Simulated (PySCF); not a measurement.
HLiO (SMILES [Li][OH]), singlet, at a GFN2-xTB geometry (such geometries of metal compounds can be far from the true shape), with bond 1-2 at 2.0 times its length.

Here is a job for PySCF.
```python
from pyscf import gto, scf, dft

mol = gto.Mole()
mol.atom = '''
    Li    0.00000000    0.00000000   -2.74693904
    O     0.00000000    0.00000000    0.30206210
    H     0.00000000    0.00000000    1.25081859
'''
mol.basis = 'aug-cc-pvdz'
mol.verbose = 4
mol.build()

mf = dft.RKS(mol)
mf.xc = 'b3lyp'
mf.kernel()
```

**Question.** What does this run give for the nuclear repulsion energy, HOMO energy, number of basis functions?

**Answer.** 
```yaml
nuclear_repulsion_energy: 9.0246 Eh
HOMO energy: -3.69 eV
number_of_basis_functions: 55
```
